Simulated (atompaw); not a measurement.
Building the PAW (atompaw) potential for Ti (PBE, non-relativistic).

```json
{
 "Element": "titanium (Ti)",
 "Generator": "atompaw 4.2.0.5",
 "Type": "PAW",
 "Functional": "PBE",
 "Relativity": "non-relativistic",
 "Frozen core": "[Ne]",
 "Valence charge": "12",
 "Reference configuration": "3s2 3p6 3d3 4s1 4p0",
 "Partial waves": "3s (bound): rc 1.40 bohr; 4s (bound): rc 2.70 bohr; 3p (bound): rc 1.45 bohr; 4p (bound, empty): rc 2.70 bohr; 3d (bound): rc 2.70 bohr; 3d channel at 4.4 Ry: rc 2.70 bohr; 4f channel at 0.35 Ry: rc 2.70 bohr",
 "Local potential": "bessel scheme, radius 2.30 bohr",
 "Core correction": "smooth core density matched at 1.70 bohr",
 "Augmentation charge": "sinc compensation charge, radius 2.60 bohr; PAW radius 2.70 bohr; waves and projectors: custom polynom2 7 10 vanderbiltortho"
}
```

All-electron outer shells of the reference configuration (PBE, non-relativistic, ld1.x):

| shell | level (eV) | outermost node (bohr) | outermost maximum (bohr) |
| --- | --- | --- | --- |
| 2p | -439.60 | – | 0.22 |
| 3s | -58.39 | 0.40 | 0.88 |
| 3p | -35.52 | 0.37 | 0.91 |
| 4s | -3.66 | 1.27 | 3.07 |
| 3d | -1.97 | – | 1.01 |
| 4p | -1.11 | 1.42 | 4.20 |

(1) Estimate the cutoffs (Ry, on a coarse ladder) from which the occupation-weighted sum of valence levels, in a spherical-Bessel basis at the reference potential, stays within 10 and 1 mRy of its value at 400 Ry.

(2) What does a ghost test show?

(3) Is the overlap operator S = 1 + Σ q|β⟩⟨β| positive definite (Bessel basis up to 400 Ry)?

(4) Which valence shell sets the plane-wave cutoff?

Answers

(1) 40 Ry and 230 Ry.

(2) No extra level below or beside the all-electron valence levels (s, p, d, f tested).

(3) Yes: its lowest eigenvalue is 0.46 (s channel).

(4) 3p: its level needs 45 Ry to come within 1 mRy, against 30 Ry for 3d.

Time and hardware: the atompaw run behind this took 1.2 s on one thread (processor not recorded).
